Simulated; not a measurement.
Values are calculated unless marked as measured or tabulated.
All-electron atom: Dy+ in [Xe] 4f10 6s1. Code: a radial shooting solver on a logarithmic mesh with Libxc functionals. Model: non-relativistic Kohn-Sham, r2SCAN, spin-polarised, spherical densities, point nucleus; open shells are filled with parallel spins first (spin-orbit coupling, left out, can overturn this in heavy ions); meta-GGA in the generalised Kohn-Sham scheme; relativity is left out, which matters for an element this heavy.

Local quantities along the radius. ELF = 1/(1 + alpha^2) is the electron localisation function; alpha = (tau - tau_W)/tau_unif compares the Pauli kinetic energy density with that of the uniform gas (summed over spins); -r V(r) is the screened charge that the Kohn-Sham potential of spin up presents (atomic units); 4 pi r^2 rho is in e/bohr; s = |grad rho|/(2 (3 pi^2)^(1/3) rho^(4/3)) is the reduced gradient.

r (bohr)     ELF    alpha  -r V(r)  4 pi r^2 rho       s
0.0007612  1.000  0.02117    65.76         1.349  0.3741
0.00104    1.000  0.02224    65.67         2.427  0.3787
0.001409   0.999  0.02374    65.53         4.246  0.3849
0.001925   0.999  0.02602    65.35         7.404  0.3935
0.00261    0.999  0.02939    65.11         12.43  0.4053
0.003565   0.999  0.03485    64.76         20.45  0.4222
0.004832   0.998  0.04371    64.31         31.80  0.4453
0.006601   0.996  0.06001    63.69         47.06  0.4787
0.008946   0.992  0.09119    62.89         63.71  0.5246
0.01222    0.974   0.1619    61.80         78.19  0.5887
0.01656    0.901   0.3315    60.44         84.22  0.6620
0.02263    0.633   0.7611    58.56         80.47  0.6979
0.03067    0.347    1.371    56.26         75.91  0.5637
0.0419     0.403    1.216    53.45         85.50  0.3166
0.05724    0.669   0.7030    50.14         107.6  0.2923
0.07757    0.703   0.6498    46.15         113.2  0.4157
0.106      0.430    1.152    41.36         94.80  0.4520
0.1436     0.424    1.165    36.32         92.59  0.2454
0.1962     0.712   0.6365    30.97         101.7  0.3137
0.2659     0.560   0.8866    25.37         70.99  0.5613
0.3633     0.249    1.734    19.61         45.67  0.2898
0.4923     0.677   0.6903    14.92         55.07  0.2213
0.6726     0.654   0.7271    10.35         40.96  0.5064
0.9116     0.321    1.456    6.989         19.05  0.6388
1.245      0.451    1.103    4.815         11.35  0.5064
1.688      0.634   0.7593    3.363         6.550  0.7805
2.306      0.307    1.501    2.346         2.141   1.407
3.15       0.126    2.637    2.020        0.6069   1.496
4.269      0.797   0.5050    1.559        0.3050   1.542
5.832      0.987   0.1145    1.547       0.09198   3.462
7.904      0.996  0.06722    1.137      0.009576   10.25
10.8       0.986   0.1209   0.8359     0.0002267   46.36

On this mesh the ELF has minima near r = 0.036, 0.12, 0.36, 1.1, 3.2 bohr, which separate the shells, and maxima near 0.067 (0.73), 0.23 (0.72), 0.58 (0.73), 1.7 (0.63).

Timing: the calculation behind this needed 0.23 s of wall time on one thread (processor not recorded).
